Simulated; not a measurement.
`O[Si](O)(O)Cl` + `C[CH](C)[Mg][Cl]` → `O[Si](O)(Cl)Cl` + `C[CH](C)[Mg][OH]`  (redistribution)

Program: an electronic-structure code. Geometries: PBE0-D4/def2-TZVP. ΔE: electronic, gas phase. CCSD(T)/CBS is the MP2 limit (def2-TZVPP, def2-QZVPP) plus CCSD(T) − MP2 in def2-TZVPP, frozen cores. Functionals use def2-TZVPP. For Mg outer-core shells are correlated without core-valence functions, which leaves a few kJ/mol of doubt a bond. One conformer a species, not always the lowest.

`O[Si](O)(O)Cl`:

Z-matrix (Å, degrees):
```
Si
O 1 1.620
O 1 1.620 2 109.6
O 1 1.620 2 109.6 3 120.3
Cl 1 2.059 2 109.4 3 -119.9
H 2 0.958 1 118.2 3 65.2
H 3 0.958 1 118.2 2 -174.4
H 4 0.958 1 118.2 2 65.4
```

`C[CH](C)[Mg][Cl]`:

```xyz
12

C    -0.295    1.369    0.225
C     0.422    0.045   -0.035
C     0.023   -0.997    1.008
Mg    0.172   -0.640   -2.005
Cl   -0.096   -1.359   -4.064
H     0.031    2.166   -0.449
H    -1.381    1.276    0.115
H    -0.117    1.723    1.251
H     1.501    0.225    0.070
H     0.583   -1.932    0.907
H    -1.041   -1.249    0.950
H     0.199   -0.627    2.028
```

`O[Si](O)(Cl)Cl`:

Cartesian coordinates in Å:
```
O 1.249 0.606 -0.241
Si -0.112 -0.256 -0.052
O -1.381 0.686 -0.386
Cl -0.209 -1.829 -1.324
Cl -0.181 -0.979 1.858
H 2.071 0.238 0.088
H -1.437 1.535 0.058
```

`C[CH](C)[Mg][OH]`:

Cartesian coordinates in Å:
```
C -1.042 1.172 0.307
C -0.441 -0.227 0.197
C -0.693 -0.808 -1.192
Mg 1.588 -0.296 0.761
O 3.285 -0.362 1.242
H -0.962 1.589 1.316
H -0.558 1.882 -0.373
H -2.111 1.172 0.044
H -0.961 -0.868 0.923
H -0.357 -1.846 -1.285
H -0.185 -0.234 -1.975
H -1.764 -0.795 -1.445
H 4.201 -0.379 1.480
```

CCSD(T)/CBS gives +99.2 kJ/mol.

(1) Another level gave +96.2 kJ/mol. Which?
A. PBE/def2-TZVPP
B. CCSD(T)/def2-TZVPP
C. BHLYP/def2-TZVPP
D. r2SCAN0-D4/def2-TZVPP

(2) What do rigid-rotor, harmonic-oscillator terms from PBE0-D4/def2-TZVP frequencies (298.15 K, 1 bar) make of the CCSD(T)/CBS value? (Best estimate.)

Largest T1 diagnostic among the species: 0.011.

## Answers

(1) A. PBE 96.2, r2SCAN0-D4 108.5, CCSD(T)/def2-TZVPP 104.4, BHLYP 113.2 kJ/mol.

(2) The calculation gave: ΔZPE = -5.7 kJ/mol, ΔH = +96.0 kJ/mol, ΔS = 27 J/(mol·K), ΔG = +87.9 kJ/mol.

From BLYP to BHLYP (50 % exact exchange), in def2-TZVPP and without D4, ΔE moves by +15.2 kJ/mol. Leaving LDA and LC-ωPBE aside and taking each functional with its dispersion term where it has one, the values, not all of them listed here, spread over 16.4 kJ/mol, from revPBE-D4 to BHLYP-D4. In def2-TZVPP, CCSD(T) changes the Hartree–Fock value by −23.3 kJ/mol (the triples alone add −2.7 kJ/mol) and MP2 changes it by −29.4 kJ/mol.

CCSD(T)/CBS has its own doubt, a few kJ/mol and more with outer-core shells, so smaller differences from it don't rank the levels.

Wall times of runs on species here (7 to 13 atoms): revPBE-D4/def2-TZVPP single point (4 runs), 1.2 to 2 s each; PBE-D4/def2-TZVPP single point (4 runs), 1.6 to 2.4 s each; BHLYP-D4/def2-TZVPP single point (4 runs), 2.1 to 2.9 s each; r2SCAN0-D4/def2-TZVPP single point (4 runs), 3.3 to 4.6 s each; PBE0-D4/def2-TZVP relaxation (4 runs), 17 to 52 s each; CCSD(T)/def2-TZVPP single point (4 runs), 59 s to 4 min each. They ran on 4 threads of AMD EPYC 7R13 or Arm Neoverse V2 (where recorded). Some hosts were shared with other jobs. The program was a development build.
